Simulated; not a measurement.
Consider the redistribution: `N[SiH2][O][GeH3]` + `F[SiH2]C(F)[SiH3]` → `N[SiH2]C(F)[SiH3]` + `F[SiH2][O][GeH3]`.

Gas-phase electronic energies from the program, PBE0-D4/def2-TZVP geometries. CBS: MP2 limit from def2 TZ/QZ plus the TZ coupled-cluster correction, frozen cores. Functionals use def2-TZVPP. B3LYP here is the variant with VWN-RPA as its local correlation; programs differ in this. For Ge outer-core shells are correlated without core-valence functions, which leaves a few kJ/mol of doubt a bond. Scalar relativity is left out up to krypton. Each species was taken in one conformer, which may not be the lowest.

```csv
level,ΔE (kJ/mol),difference from CCSD(T)/CBS
PBE-D4,-12.2,0.0
ωB97X-V,-12.0,0.2
ωB97M-V,-12.5,-0.3
B2PLYP,-11.2,1.0
PBE,-10.8,1.4
r2SCAN,-11.8,0.4
PBE0,-11.5,0.7
B3LYP,-10.6,1.6
HF/def2-TZVPP,-11.1,1.1
MP2/def2-TZVPP,-12.4,-0.2
SCS-MP2/def2-TZVPP,-11.8,0.4
CCSD/def2-TZVPP,-12.0,0.2
CCSD(T)/def2-TZVPP,-12.2,0.0
HF/def2-QZVPP,-11.3,0.9
HF/CBS(def2),-11.3,0.9
MP2/CBS(def2),-12.5,-0.3
CCSD(T)/CBS,-12.2,0
```

Largest T1 diagnostic among the species: 0.012.

CCSD(T)/CBS has its own doubt, a few kJ/mol and more with outer-core shells, so smaller differences from it don't rank the levels.

Wall times of runs on species here (9 to 13 atoms): PBE-D4/def2-TZVPP single point (4 runs), 2.2 to 3.2 s each; CCSD(T)/def2-TZVPP single point (4 runs), 2.1 to 4.6 min each. They ran on 4 threads of Arm Neoverse V1 or Arm Neoverse V2. The hosts were shared with other jobs. The program was a development build.
